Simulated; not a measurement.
Q: The curium ion Cm+, configuration [Rn] 5f7 7s2. Calculated with a radial shooting solver on a logarithmic mesh with Libxc functionals: Dirac Kohn-Sham, LDA (Slater exchange, Perdew-Wang correlation), spin-unpolarised, spherical densities, finite nucleus; open shells are shared between the two j in proportion to 2j + 1; Fermi nuclear charge, rms radius 5.8153 fm.

Spin-orbit splittings of the eigenvalues, e(l+1/2) - e(l-1/2), with zeta = 2 splitting/(2l+1) and mean radii in bohr:

shell  occ.  splitting (eV)  zeta (eV)  <r> j=l-1/2  <r> j=l+1/2
2p        6            4734       3156      0.04256      0.05334
3p        6            1103      735.2       0.1293       0.1486
3d       10           218.4      87.37       0.1278       0.1334
4p        6           293.9      196.0       0.2962       0.3340
4d       10           53.29      21.31       0.3288       0.3399
4f       14               ?          ?       0.3251       0.3304
5p        6           73.70      49.14       0.6346       0.7148
5d       10           11.00      4.402       0.7894       0.8173
5f        7           1.410     0.4028        1.204        1.242
6p        6           12.06      8.043        1.496        1.745

Estimate the 4f splitting.

A: 14.39 eV (zeta = 4.112 eV).

Time and hardware: the calculation behind this took 0.14 s of wall time on one thread (processor not recorded).
